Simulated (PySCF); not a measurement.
## Correlation energy of Co (cobalt, neutral)

[Ar] 3d9, 2D determinant (an excited configuration). Computed with PySCF 2.14 in def2-QZVPPD (11s6p5d4f2g, 100 functions), with no relativity, point nucleus. Frozen: [Ar]; 9 electrons correlated.

| level | correlation energy (mhartree) |
| --- | --- |
| CCSD | -381.15 |
| (T) | -30.19 |
| CCSD(T) | -411.34 |

Diagnostics: T1 = 0.050, D1 = 0.1472, largest double amplitude 0.027.

Q: Is a single reference adequate?

A: Largely. T1 is above 0.03 while the doubles stay small, so the singles mainly relax the orbitals.

Run time: the PySCF run behind this took 34 s of wall time on one thread of AMD EPYC 9R45. The host was shared with other jobs, which can slow a run. Work shared with other runs, such as the integrals, isn't counted.
